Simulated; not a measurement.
The numbers below are computed, except where a source is named.
The americium ion Am28+, 67 electrons, occupied as [Kr] 4d10 4f14 5s2 5p5. Level of theory: scalar-relativistic Kohn-Sham, r2SCAN, spin-polarised, spherical densities, finite nucleus; open shells are filled with parallel spins first (spin-orbit coupling, left out, can overturn this in heavy ions); meta-GGA in the generalised Kohn-Sham scheme; Fermi nuclear charge, rms radius 5.9048 fm (a radial shooting solver on a logarithmic mesh with Libxc functionals).

Unscreened Slater integrals over Kohn-Sham orbitals (hartree). They are taken over the spin-up orbitals.

integral     value
F0(5p,5p)   1.3921
F2(5p,5p)  0.75159
F0(5p,5s)   1.4480
G1(5p,5s)  0.96427
F0(5p,4f)   1.6976
F2(5p,4f)  0.56124
G2(5p,4f)  0.17108
G4(5p,4f)  0.16076
F0(5s,5s)   1.5155
F0(5s,4f)   1.8160
G3(5s,4f)  0.21151
F0(4f,4f)   2.7851
F2(4f,4f)   1.4526
F4(4f,4f)  0.94206
F6(4f,4f)  0.68730

Derived for the open shells (J is the average intra-shell exchange parameter used in DFT+U). 5p: J = F2/5 = 0.1503 hartree.

The run behind this took 0.25 s (wall time) on one thread (processor not recorded).
